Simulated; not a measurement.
Results at the PBE0-D4/def2-TZVP geometry: size of the dipole moment (ωB97M-V/def2-TZVPP) 1.70 D; HOMO energy (PBE/def2-TZVPP) -6.44 eV; HOMO energy (PBE0/def2-TZVPP) -7.67 eV.

Each molecule was computed in one conformer, which needn't be the lowest.

Q: Which molecule gave them?
A. `C=CSBO`
B. `PBSP`
C. `OC1CBS1`
D. `C[NH][SnH2][CH]=O`

A: C. The others give `PBSP`: 1.23, -6.25, -7.32; `C=CSBO`: 1.71, -5.72, -6.75; `C[NH][SnH2][CH]=O`: 1.37, -4.97, -6.27.

Wall-clock time of a run on species here: PBE0-D4/def2-TZVP vibrational analysis, 3.3 min. It ran on 2 threads of Intel Xeon Platinum 8175M. Shared host; development build.
